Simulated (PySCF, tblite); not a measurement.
Isomers of C5H10NOS (doublet state), one GFN2-xTB conformer each. Single-point energies are computed at B3LYP/pcH-1 (PySCF, gas phase, no added dispersion term), electronic only. GFN2-xTB treats the open shell by occupation alone, and not every SCF solution was tested for stability.

Question: Rank them by B3LYP/pcH-1 energy, lowest first (kcal/mol).
A. `[CH2:1]=[C:2]([CH2:3][NH:4])[S@:5](=[O:6])[CH2:7][CH3:8]` (doublet state) with C1–C2–C3–N4 -178°, C2–C3–N4–H 116°, C1–C2–S5–O6 13°, C2–S5–C7–C8 159°
B. `[CH2:1]=[C:2]([CH2:3][NH2:4])[S@:5](=[O:6])[CH:7][CH3:8]` (doublet state) with C1–C2–C3–N4 104°, C2–C3–N4–H -56° and 62°, C1–C2–S5–O6 -142°, C2–S5–C7–C8 -78°

Answer: B (0.0), A (14.1).

GFN2-xTB itself gives, in the same order: 0.0, 0.1. Both levels put the same isomer lowest.

What happens when harmonic zero-point energies from GFN2-xTB frequencies are added?

```
              SMILES  ZPE (kcal/mol)  electronic (kcal/mol)  with ZPE (kcal/mol)
C=C(CN)[S@](=O)[CH]C            88.5                    0.0                  0.0
C=C(C[NH])[S@](=O)CC            88.8                   14.1                 14.5
```

The zero-point energies span 0.3 kcal/mol. The order is unchanged.

Wall-clock times with 18 atoms in the input: PySCF (2 runs), 1.9 to 2 min each. They ran on one thread of Arm Neoverse V1 or Arm Neoverse V2. Each time covers all that its run computed. The hosts were shared with other jobs, which can slow a run.
